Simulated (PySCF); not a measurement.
Mean harmonic wavenumber (cm⁻¹) of eight silicon and germanium compounds: PBE-D3(BJ) beside PBE0-D3(BJ), computed with PySCF for isolated molecules in the bases named; differences from unrounded values. The eight are the first of their class met in an unordered collection, after screening for sound electronic states; none was chosen by its value. Each level has its own optimised geometry.

| molecule | basis | PBE0-D3(BJ) | PBE-D3(BJ) | difference |
|---|---|---|---|---|
| C2H8GeSe, SMILES CC[Se][GeH3] | def2-SVP | 1317 | … | … |
| C₃H₇FOSi, SMILES C/C(=C\F)[SiH2]O | def2-SVP | 1261 | 1217 | -44 |
| Si(H)(F)(Br)(vinyl) (C₂H₄BrFSi), SMILES C=C[SiH](F)Br | def2-SVP | 1169 | 1129 | -40 |
| C3H5FSi, SMILES FC=C=C[SiH3] | def2-SVP | 1176 | … | … |
| CH₅NO₂Si₂, SMILES N#CO[Si@H](O)[SiH3] | def2-SVP | 1002 | 964 | -37 |
| C₂H₁₀N₂Si₂, SMILES [Si@@H]1(N)C[SiH2]CN1 | def2-SVP | 1294 | 1252 | -43 |
| CH₇ClOSi₃, SMILES [C@H]1([SiH2][Si@@H]([SiH2]1)Cl)O | def2-SVP | 1020 | … | … |
| C3H5FOSi, SMILES C#C[Si@H](O)CF | def2-SVP | 1179 | 1135 | -44 |

Q: Complete the blanks. (An estimate is asked for; the answer gives what the named calculation found.)

A: 
- C2H8GeSe, SMILES CC[Se][GeH3], PBE-D3(BJ): 1272
- C2H8GeSe, SMILES CC[Se][GeH3], difference: -45
- C3H5FSi, SMILES FC=C=C[SiH3], PBE-D3(BJ): 1133
- C3H5FSi, SMILES FC=C=C[SiH3], difference: -44
- CH₇ClOSi₃, SMILES [C@H]1([SiH2][Si@@H]([SiH2]1)Cl)O, PBE-D3(BJ): 980
- CH₇ClOSi₃, SMILES [C@H]1([SiH2][Si@@H]([SiH2]1)Cl)O, difference: -40

PBE-D3(BJ) lies below PBE0-D3(BJ) in 8 and above it in 0 of the eight; the mean signed difference is -42 and the largest -45 cm⁻¹.
